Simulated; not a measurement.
C2H7BSe can be A, `BC(C)[SeH]`, or B, `CCB[SeH]`.

Program: an electronic-structure code. Geometries: PBE0-D4/def2-TZVP. ΔE: electronic, gas phase. CBS: MP2 limit from def2 TZ/QZ plus the TZ coupled-cluster correction, frozen cores. Functionals use def2-TZVPP. B3LYP here is the variant with VWN-RPA as its local correlation; programs differ in this. For Se outer-core shells are correlated without core-valence functions, which leaves a few kJ/mol of doubt a bond. Scalar relativity is left out up to krypton. One conformer a species, not always the lowest.

Q: Which is lower in electronic energy at CCSD(T)/CBS, and by how much? (Best estimate.)

A: The calculation gave: B, by 32.4 kcal/mol.

Q: Give E(B) − E(A) in kcal/mol with B2PLYP, B3LYP, CCSD/def2-TZVPP, PBE-D4, ωB97M-V, CCSD(T)/def2-TZVPP, HF/def2-TZVPP. (Best estimate.)

A: the program gave: B2PLYP -32.7, B3LYP -32.9, CCSD/def2-TZVPP -32.1, PBE-D4 -33.7, ωB97M-V -31.9, CCSD(T)/def2-TZVPP -32.4, HF/def2-TZVPP -31.1. None reverses the order clearly.

Largest T1 diagnostic: 0.011.

In def2-TZVPP, CCSD(T) changes the Hartree–Fock value by −1.2 kcal/mol (the triples alone add −0.2 kcal/mol) and MP2 changes it by −1.2 kcal/mol. The D4 term adds +0.8 kcal/mol with B3LYP and +0.4 kcal/mol with PBE0; it sums over pairs of atoms, weighted by their polarisabilities, and B3LYP, whose exchange is more repulsive, gets the larger term.

Wall-clock times of runs on species here (11 atoms): PBE-D4/def2-TZVPP single point (2 runs), 2.2 to 2.5 s each; PBE0-D4/def2-TZVPP single point (2 runs), 2.6 to 2.9 s each; PBE0-D4/def2-TZVP relaxation (2 runs), 18 to 40 s each; CCSD(T)/def2-TZVPP single point (2 runs), 2.2 to 2.5 min each. They ran on 4 threads of Arm Neoverse V1 or Arm Neoverse V2. The hosts were shared with other jobs. The program was a development build.
